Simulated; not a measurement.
Reactions of CH₈SSiSn (`[CH3][SnH2][SiH2]S`).

Program: an electronic-structure code. Geometries: PBE0-D4/def2-TZVP. ΔE: electronic, gas phase. CCSD(T)/CBS adds triple-zeta CCSD(T) − MP2 to the extrapolated MP2 energy (def2 sets, frozen cores). This one scheme is used for every species. Functionals use def2-TZVPP. def2 core potentials past Kr. For Se, Sn outer-core shells are correlated without core-valence functions, which leaves a few kJ/mol of doubt a bond. Scalar relativity is left out up to krypton. Each species was taken in one conformer, which may not be the lowest.

```csv
reaction,CCSD(T)/CBS(def2) (kJ/mol)
`[CH3][SnH2][SiH2]S` + H₂Se → `[CH3][SnH2][SeH]` + `[SiH3]S`,-56
`[CH3][SnH2][SiH2]S` + `C=O` → `[SiH3]S` + `[CH3][SnH2][CH]=O`,54
`[CH3][SnH2][SiH2]S` + H₂ → `[SiH3]S` + `[CH3][SnH3]`,14
`[CH3][SnH2][SiH2]S` + `F[SiH3]` → `[CH3][SnH2][SiH2]F` + `[SiH3]S`,14
`[CH3][SnH2][SiH2]S` + `O[SiH](O)O` → `CO[SiH](O)O` + `S[SiH2][SnH3]`,?
`[CH3][SnH2][SiH2]S` + `O[SiH2][SiH3]` → `[SiH3][SiH2]O[SiH2]S` + `[CH3][SnH3]`,?
`[CH3][SnH2][SiH2]S` + `[AlH3]` → `[CH3][SnH2][AlH2]` + `[SiH3]S`,?
`[CH3][SnH2][SiH2]S` + NH₃ → `N[SiH2]S` + `[CH3][SnH3]`,-20
`[CH3][SnH2][SiH2]S` + CH₃SH → `CS[SiH2]S` + `[CH3][SnH3]`,-36
`[CH3][SnH2][SiH2]S` + HCl → `[CH3][SnH2][Cl]` + `[SiH3]S`,-70
```

Question: Fill in the missing values. (Estimate.)

Answer: the program gave: `[CH3][SnH2][SiH2]S` + `O[SiH](O)O` → `CO[SiH](O)O` + `S[SiH2][SnH3]`: +88.4 kJ/mol; `[CH3][SnH2][SiH2]S` + `O[SiH2][SiH3]` → `[SiH3][SiH2]O[SiH2]S` + `[CH3][SnH3]`: -89.2 kJ/mol; `[CH3][SnH2][SiH2]S` + `[AlH3]` → `[CH3][SnH2][AlH2]` + `[SiH3]S`: -13.5 kJ/mol.

Largest T1 diagnostic: 0.015, for `C=O`.

Wall times of runs on species here (2 to 13 atoms): PBE0-D4/def2-TZVPP single point (23 runs), 0.05 to 6 s each on 2 to 4 threads; CCSD(T)/def2-TZVPP single point (23 runs), 0.1 s to 16 min each on 2 to 4 threads, plus one NVIDIA H100 GPU for one of the runs. They ran on various AMD EPYC, Arm Neoverse and Intel Xeon processors (where recorded). Some hosts and some GPUs were shared, so the times are rough. The program was a development build.
